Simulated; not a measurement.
Isoelectronic series with 18 electrons, all held in the configuration [Ar], which need not be the ground one along the series. Calculated with a radial shooting solver on a logarithmic mesh with Libxc functionals: Dirac Kohn-Sham, PBEsol, spin-unpolarised, spherical densities, finite nucleus; Fermi nuclear charge, rms radius of each element as measured or else 0.836 A^(1/3) + 0.57 fm. Total energies (hartree) and mean radii <r> (bohr):

ion    E (hartree)   3p3/2   3p1/2   3s1/2
Ar      -528.48552   1.667   1.657   1.408
Fe8+   -1250.76006  0.7614  0.7553  0.7476
Se16+  -2299.31597  0.5058  0.4994  0.5101
Mo24+  -3684.01560  0.3795  0.3722  0.3859
Sn32+  -5419.11683  0.3035  0.2952  0.3089
Ce40+   -7523.8380  0.2524  0.2431  0.2560
Dy48+  -10023.6140  0.2157  0.2052  0.2172
W56+   -12952.3075  0.1880  0.1761  0.1873
Th72+  -20293.3200  0.1487  0.1338  0.1435

Estimate the row of Pb64+.

Answer. E (hartree) -16355.1463; 3p3/2 0.1662; 3p1/2 0.1530; 3s1/2 0.1633.

Timing: 10 timed runs behind this took 0.08 to 0.09 s of wall time each (median 0.09 s), on one thread (processor not recorded).
